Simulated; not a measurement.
PBE against B3LYP (VWN5) for C2H10OSi2 (SMILES C[C@@H]([SiH3])[SiH2]O), multiplicity 1. Each level is taken at its own relaxed geometries (where no basis is named, def2-TZVP; DFT functionals carry a dispersion term only where D3 is named).

The structure compared is the lowest at B3LYP (VWN5) among those that both levels reach and that pass the checks made (modes over 15 cm⁻¹, clear bonding, no singlet with degenerate open orbitals and, where defined, T1 under 0.022 for singlets or 0.03 for open shells and <S²> within 0.1 of the pure value). Its geometry at B3LYP (VWN5):

```xyz
15

C      0.0083    -1.6634    -0.6392
C     -0.4210    -0.3437     0.0467
Si     0.3042    -0.1955     1.7848
Si    -0.0413     1.1176    -1.0591
O     -0.4915     2.4894    -0.2472
H      1.0924    -1.7145    -0.7690
H     -0.4429    -1.7728    -1.6294
H     -0.2886    -2.5339    -0.0499
H     -1.5110    -0.3471     0.1767
H     -0.2990     0.9275     2.5378
H      1.7747     0.0037     1.7159
H      0.0504    -1.4573     2.5289
H      1.4088     1.1495    -1.3908
H     -0.7880     0.9971    -2.3414
H     -0.3553     3.3433    -0.6646
```
Charge 0, spin multiplicity 1.

At PBE another end (same bonds; that end against this one: another conformation, C–Si–O–H torsions 62° against 180°; C1) lies 0.2 kcal/mol lower; it is left out because the other level gives no like end that passes the checks.

```json
[
 {"quantity": "C[C@@H]([SiH3])[SiH2]O (C1) above C[C@@H]([SiH3])[SiH2]O (C1) [another conformation, O–Si–C–Si torsions 177° against 52°] (kcal/mol)", "PBE": "0.0", "B3LYP (VWN5)": "0.2", "PBE − B3LYP (VWN5)": "-0.2"},
 {"quantity": "C[C@@H]([SiH3])[SiH2]O (C1) above C[C@@H]([SiH3])[SiH2]O (C1) [another conformation, C–C–Si–O torsions 70° against 179°] (kcal/mol)", "PBE": "0.3", "B3LYP (VWN5)": "0.4", "PBE − B3LYP (VWN5)": "-0.1"},
 {"quantity": "mean C–C bond (Å)", "PBE": "1.546", "B3LYP (VWN5)": "1.548", "PBE − B3LYP (VWN5)": "-0.002"},
 {"quantity": "mean C–H bond (Å)", "PBE": "1.102", "B3LYP (VWN5)": "1.094", "PBE − B3LYP (VWN5)": "+0.008"},
 {"quantity": "mean C–Si bond (Å)", "PBE": "1.884", "B3LYP (VWN5)": "1.880", "PBE − B3LYP (VWN5)": "+0.004"},
 {"quantity": "mean O–H bond (Å)", "PBE": "0.969", "B3LYP (VWN5)": "0.960", "PBE − B3LYP (VWN5)": "+0.009"},
 {"quantity": "mean O–Si bond (Å)", "PBE": "1.669", "B3LYP (VWN5)": "1.656", "PBE − B3LYP (VWN5)": "+0.013"},
 {"quantity": "mean Si–H bond (Å)", "PBE": "1.499", "B3LYP (VWN5)": "1.486", "PBE − B3LYP (VWN5)": "+0.014"},
 {"quantity": "highest mode (cm⁻¹)", "PBE": "3771", "B3LYP (VWN5)": "3870", "PBE − B3LYP (VWN5)": "-99"},
 {"quantity": "harmonic zero-point energy (kcal/mol)", "PBE": "67.67", "B3LYP (VWN5)": "69.74", "PBE − B3LYP (VWN5)": "-2.07"}
]
```

Energy differences are electronic, without zero-point terms. The ab initio and DFT runs are restricted. Only some starts were tried; other isomers or loose complexes may lie lower. Modes are matched by rank, not by symmetry. 

B3LYP (VWN5) is itself an approximate functional, so these are differences between two approximations. Differences are taken before rounding.
Bonds are judged by distance (1.2 times the sum of covalent radii, 1.32 for bridging hydrogen, 1.5 where pieces are held stiffly; atoms across a flat four-ring of two O, N, S or halogen bridges, and doubly bridged s-block atoms, are not joined).
